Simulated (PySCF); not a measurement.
Isomers of C2H10N2OSi2.

All values: PBE0/pcSseg-1 (PySCF) at GFN2-xTB geometries, gas phase, one conformer each.

(1) Rank by the lowest IAO charge on any atom, highest value first.
A. `[CH3:1][SiH2:2][NH:3][C:4](=[O:5])[SiH2:6][NH2:7]` with C1–Si2–N3–C4 68°, Si2–N3–C4–O5 -1°, N3–C4–Si6–N7 -165°, C4–Si6–N7–H -20° and -167°
B. `[NH2:1][Si@@H:2]1[CH2:3][O:4][CH2:5][SiH2:6][NH:7]1` with H–N1–Si2–C3 -55° and 169°, N1–Si2–C3–O4 -154°, Si2–C3–O4–C5 71°, C3–O4–C5–Si6 -75°, O4–C5–Si6–N7 45°
C. `[SiH3:1][O:2][SiH:3]1[NH:4][CH2:5][CH2:6][NH:7]1` with Si1–O2–Si3–N4 -74°, O2–Si3–N4–C5 -140°, Si3–N4–C5–C6 36°, N4–C5–C6–N7 -37°, C5–C6–N7–Si3 23°

Answers

(1) A (-0.845 e), C (-0.886 e), B (-0.947 e).

All values together:

```tsv
SMILES	μ (D)	HOMO (eV)	LUMO (eV)	lowest IAO charge (e)	highest IAO charge (e)	lowest Hirshfeld charge (e)	highest Hirshfeld charge (e)
[SiH3]O[SiH]1NCCN1	0.72	-6.39	0.56	-0.886 (O)	+1.310 (Si)	-0.304 (O)	+0.452 (Si)
N[Si@@H]1COC[SiH2]N1	2.30	-6.40	0.63	-0.947 (N)	+1.135 (Si)	-0.336 (N)	+0.409 (Si)
C[SiH2]NC(=O)[SiH2]N	2.12	-7.22	-0.26	-0.845 (N)	+0.887 (Si)	-0.317 (N)	+0.380 (Si)
CC(=O)N[SiH2][SiH2]N	2.71	-7.03	-0.29	-0.841 (N)	+0.617 (Si)	-0.325 (N)	+0.279 (Si)
```

Conformers: `[SiH3:1][O:2][SiH:3]1[NH:4][CH2:5][CH2:6][NH:7]1` with Si1–O2–Si3–N4 -74°, O2–Si3–N4–C5 -140°, Si3–N4–C5–C6 36°, N4–C5–C6–N7 -37°, C5–C6–N7–Si3 23°; `[NH2:1][Si@@H:2]1[CH2:3][O:4][CH2:5][SiH2:6][NH:7]1` with H–N1–Si2–C3 -55° and 169°, N1–Si2–C3–O4 -154°, Si2–C3–O4–C5 71°, C3–O4–C5–Si6 -75°, O4–C5–Si6–N7 45°; `[CH3:1][SiH2:2][NH:3][C:4](=[O:5])[SiH2:6][NH2:7]` with C1–Si2–N3–C4 68°, Si2–N3–C4–O5 -1°, N3–C4–Si6–N7 -165°, C4–Si6–N7–H -20° and -167°; `[CH3:1][C:2](=[O:3])[NH:4][SiH2:5][SiH2:6][NH2:7]` with C1–C2–N4–Si5 180°, C2–N4–Si5–Si6 63°, N4–Si5–Si6–N7 -24°, Si5–Si6–N7–H -38° and -176°.

Cost: 4 timed runs behind this (PBE0/pcSseg-1 NMR shielding; inputs of 17 atoms) took 25 to 66 s of wall time each, on one thread of various Arm Neoverse and Intel Xeon processors. The hosts were shared with other jobs.
